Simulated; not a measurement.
Reactions of `C[S][Ge][S]C`.

Calculated with an electronic-structure code (gas phase, PBE0-D4/def2-TZVP geometries, no zero-point term in ΔE). CBS: MP2 limit from def2 TZ/QZ plus the TZ coupled-cluster correction, frozen cores. This one scheme is used for every species, atoms too. No spin–orbit coupling; open shells (•) take unrestricted orbitals. Spin–orbit coupling would lower the free atoms: a little for C, S; clearly for Ge. For Ge outer-core shells are correlated without core-valence functions, so the limit isn't a true one: a few kJ/mol of doubt a bond, and 10 to 20 or more in all where bonds break to atoms. Scalar relativity is left out up to krypton. Each species was taken in one conformer, which may not be the lowest.

Question: Order these by ΔE at CCSD(T)/CBS, lowest first. (Estimate.)
A. `C[S][Ge][S]C` + H₂ → `C[S][GeH]` + CH₃SH
B. `C[S][Ge][S]C` → `[CH2]` (triplet) + `C[S][Ge][SH]`
C. `C[S][Ge][S]C` → 2 C• + Ge• + 6 H• + 2 S•
D. `C[S][Ge][S]C` + NH₃ → `C[S][Ge][NH2]` + CH₃SH
E. `C[S][Ge][S]C` + `CCCC` → `CCCCC` + `C[S][Ge][SH]`
F. `C[S][Ge][S]C` + HCl → `C[S][Ge][Cl]` + CH₃SH
G. `C[S][Ge][S]C` + H₂S → `C[S][Ge][SH]` + CH₃SH
H. `C[S][Ge][S]C` + CH₃OH → `C[O][Ge][S]C` + CH₃SH

Answer: F (-16.0 kJ/mol), E (-5.8 kJ/mol), G (+6.1 kJ/mol), H (+24.2 kJ/mol), D (+43.1 kJ/mol), A (+83.3 kJ/mol), B (+427.7 kJ/mol), C (+3850.8 kJ/mol).

Largest T1 diagnostic: 0.015, for `C[S][GeH]`.

Wall times of runs on species here: PBE0-D4/def2-TZVP vibrational analysis (12 runs), 0.15 s to 3.1 min each. They ran on 2 to 4 threads of various AMD EPYC, Arm Neoverse and Intel Xeon processors (where recorded), plus one NVIDIA H100 GPU for one of the runs. Some shared hosts and GPUs; development build.
